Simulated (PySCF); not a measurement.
A species of formula C9H14 has this rotational fingerprint, computed with PBE0/pcSseg-1 in PySCF (dipole) on a GFN2-xTB geometry, gas phase:

| Quantity | Value |
| --- | --- |
| Rotational constants | A = 4249, B = 724.2, C = 653.1 MHz |
| Dipole components | \|μa\| = 0.01 D, \|μb\| = 0.20 D, \|μc\| = 0.14 D |
| Inertial defect | -42.97 u·Å² |
| κ | -0.96 |

Question: Which structure is it? (One computed conformer of each.)
A. `[CH2:1]1[CH2:2][CH:3]1[C@:4]12[CH2:5][CH2:6][C@H:7]([CH2:8]1)[CH2:9]2` with C2–C3–C4–C5 162°
B. `[CH3:1][CH2:2][C:3]1=[C:4]([CH3:5])[CH2:6][CH2:7][CH:8]=[CH:9]1` with C1–C2–C3–C4 89°, C3–C4–C6–C7 36°, C4–C6–C7–C8 -47°, C6–C7–C8–C9 32°, C2–C3–C9–C8 162°
C. `[CH3:1][C:2]#[C:3][CH2:4][CH:5]1[CH2:6][CH2:7][CH2:8][CH2:9]1` with C3–C4–C5–C6 62°, C4–C5–C6–C7 125°, C5–C6–C7–C8 23°, C6–C7–C8–C9 -39°, C7–C8–C9–C5 41°
D. `[CH2:1]=[CH:2][C:3]([CH:4]=[CH2:5])=[C:6]([CH3:7])[CH2:8][CH3:9]` with C1–C2–C3–C4 24°, C2–C3–C4–C5 42°, C3–C6–C8–C9 -95°

Answer: C. It is CC#CCC1CCCC1, a near-prolate asymmetric top, point group C1. The candidates at the same level (rigid rotor, commonest isotopes):

```json
{"SMILES": "C=CC(C=C)=C(C)CC", "A (MHz)": "2259", "B (MHz)": "1161", "C (MHz)": "862.9", "μa (D)": "0.66", "μb (D)": "0.27", "μc (D)": "0.01", "Δ (u·Å²)": "-73.13", "point group": "C1", "rotor": "asymmetric top"}
{"SMILES": "CC#CCC1CCCC1", "A (MHz)": "4249", "B (MHz)": "724.2", "C (MHz)": "653.1", "μa (D)": "0.01", "μb (D)": "0.20", "μc (D)": "0.14", "Δ (u·Å²)": "-42.97", "point group": "C1", "rotor": "near-prolate asymmetric top"}
{"SMILES": "CCC1=C(C)CCC=C1", "A (MHz)": "2280", "B (MHz)": "1422", "C (MHz)": "994.9", "μa (D)": "0.05", "μb (D)": "0.46", "μc (D)": "0.24", "Δ (u·Å²)": "-69.04", "point group": "C1", "rotor": "asymmetric top"}
{"SMILES": "C1CC1[C@]12CC[C@H](C1)C2", "A (MHz)": "3629", "B (MHz)": "1248", "C (MHz)": "1162", "μa (D)": "0.00", "μb (D)": "0.02", "μc (D)": "0.06", "Δ (u·Å²)": "-109.11", "point group": "C1", "rotor": "near-prolate asymmetric top"}
```

`CCC1=C(C)CCC=C1` has B 96 % too high; `C=CC(C=C)=C(C)CC` has B 60 % too high; `C1CC1[C@]12CC[C@H](C1)C2` has C 78 % too high. No structure here is proved a minimum.

Timing: 4 timed runs behind this (PBE0/pcSseg-1 NMR shielding; inputs of 23 atoms) needed 42 to 82 s of wall time each, on one thread of Arm Neoverse V2 (where recorded). Some hosts were shared, so the times are rough.
